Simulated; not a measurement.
The structure below was handed to an optimiser as a first guess. [WH5]+, start shape: trigonal bipyramidal.

```xyz
6

W      0.0000     0.0000     0.0000
H      0.0000     0.0000     2.0068
H      0.0000     0.0000    -2.0068
H      2.0068     0.0000     0.0000
H     -1.0034     1.7379     0.0000
H     -1.0034    -1.7379     0.0000
```
Charge +1, spin multiplicity 1.

The numbers are results of PBE/def2-TZVP with def2 ECPs, restricted as run, not measurements.

After 8 energy evaluations the energy has fallen by 108.3 kcal/mol and the intended bonds are there, in a shape that is five-coordinate with largest angles of 121° and 121°. The end point (C4v): saddle of order 2, 258i, 258i cm⁻¹. The lowest imaginary mode moves mainly H2, H3.
Pushed off the saddle, the structure relaxes by a further 2.00 kcal/mol and now the bonds are those of the previous point, in a shape that is five-coordinate with largest angles of 120° and 120° (now against before: sorted bond angles differing by up to 31°). The end point (C2v): minimum.

Final distances W1–H2 1.679 Å, W1–H3 1.679 Å, W1–H4 1.702 Å, W1–H5 1.702 Å, W1–H6 1.657 Å; angles at W1 57, 57, 106, 106, 106, 106, 115, 119, 120, 120°.

Spin–orbit coupling is left out, which matters for heavy atoms. Bonds are judged by distance (1.2 times the sum of covalent radii, 1.32 for bridging hydrogen, 1.5 where pieces are held stiffly; atoms across a flat four-ring of two O, N, S or halogen bridges, and doubly bridged s-block atoms, are not joined).
